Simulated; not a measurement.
Reactions of CH$_{6}$BFOSi, SMILES `O[SiH2]CBF`.

Gas-phase electronic energies from the program, PBE0-D4/def2-TZVP geometries. CCSD(T)/CBS is the MP2 limit (def2-TZVPP, def2-QZVPP) plus CCSD(T) − MP2 in def2-TZVPP, frozen cores. This one scheme is used for every species. Double bonds are as drawn, so ΔE can hold a change between cis and trans. For Ge outer-core shells are correlated without core-valence functions, which leaves a few kJ/mol of doubt a bond. Scalar relativity is left out up to krypton. One conformer a species, not always the lowest.

Order these by ΔE at CCSD(T)/CBS, lowest first. (Best estimate.)
A. `O[SiH2]CBF` → `FBOC[SiH3]`
B. `O[SiH2]CBF` + `CNCF` → `CN(BF)CF` + `C[SiH2]O`
C. `O[SiH2]CBF` + `CO[SiH2]N` → `CO[SiH2]N[SiH2]O` + `CBF`
D. `O[SiH2]CBF` → `OBC(F)[SiH3]`
E. `O[SiH2]CBF` + `[OH][GeH3]` → `O[SiH2][O][GeH3]` + `CBF`
F. `O[SiH2]CBF` + `FC1C=N1` → `FBC1(F)C=N1` + `C[SiH2]O`
G. `O[SiH2]CBF` + H₂S → `O[SiH2]CBS` + H–F
H. `O[SiH2]CBF` + `F/C=[CH]/[GeH3]` → `O[SiH2]/C=C/F` + `FB[CH2][GeH3]`

E (-114.8 kJ/mol), B (-105.0 kJ/mol), C (-59.9 kJ/mol), H (-1.9 kJ/mol), F (+10.4 kJ/mol), G (+51.4 kJ/mol), A (+78.4 kJ/mol), D (+225.3 kJ/mol).

Largest T1 diagnostic: 0.013, for `FBC1(F)C=N1`.

Wall times of runs on species here: PBE0-D4/def2-TZVP vibrational analysis (13 runs), 1.2 s to 2.9 min each. They ran on 2 to 4 threads of various AMD EPYC, Arm Neoverse and Intel Xeon processors (where recorded). Some shared hosts; development build.
